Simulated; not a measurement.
Species: Cf4+. Configuration: [Rn] 5f8.

All-electron calculation, scalar-relativistic Kohn-Sham, LDA (Slater exchange, Perdew-Wang correlation), spin-unpolarised, spherical densities, finite nucleus; Fermi nuclear charge, rms radius 5.84 fm (estimated from 0.836 A^(1/3) + 0.57 fm). Program: a radial shooting solver on a logarithmic mesh with Libxc functionals.

Energy parts (Ry):
total: -65787.8326
kinetic: 79496.4308
electron-nucleus: -168213.0444
Hartree: 23953.6684
exchange-correlation: -1024.8874

Orbitals (lengths in bohr, moments of r in powers of bohr; <r^-3> diverges for s and p1/2; r(90%) holds 90 % of the orbital's charge):
orbital,occ.,eigenvalue (Ry),<r^4>,<r^-3>,r(90%)
1s,2,-9954.344,1.392e-07,-,0.0231
2s,2,-1910.817,0.00001844,-,0.0815
2p,6,-1551.650,0.00001796,62400,0.0809
3s,2,-494.6932,0.0006486,-,0.198
3p,6,-396.4323,0.0008131,15520,0.210
3d,10,-319.0594,0.0006333,1622,0.198
4s,2,-133.0693,0.01269,-,0.413
4p,6,-101.0396,0.01822,4221,0.453
4d,10,-71.60756,0.02245,407.2,0.479
4f,14,-41.44556,0.02335,93.41,0.485
5s,2,-33.03813,0.2093,-,0.829
5p,6,-22.78006,0.3513,1081,0.945
5d,10,-12.77032,0.6744,87.49,1.12
5f,8,-3.61640,3.610,11.00,1.69
6s,2,-7.37146,4.572,-,1.80
6p,6,-4.83615,10.45,186.4,2.22

The highest occupied level is 5f at -49.204 eV. Summed over all electrons, <r^2> = 45.41 bohr^2, which gives a Langevin (diamagnetic) susceptibility term of -36 x 10^-6 cm^3/mol. The density falls to 0.001 e/bohr^3 at r = 3.22 bohr. For comparison, the ionisation energy in NIST's Atomic Spectra Database is 52 eV (theoretical). In exact Kohn-Sham theory the highest level is minus the ionisation energy, but local and semilocal functionals leave it too shallow, through self-interaction and a potential that decays too fast; potentials with the right tail come closer.

Beside tabulated values, note that spin-unpolarised runs miss the spin-polarisation part of the exchange energy of open shells, and scalar-relativistic runs lack spin-orbit coupling.

Timing: the run behind this took 0.2 s on one thread (processor not recorded).
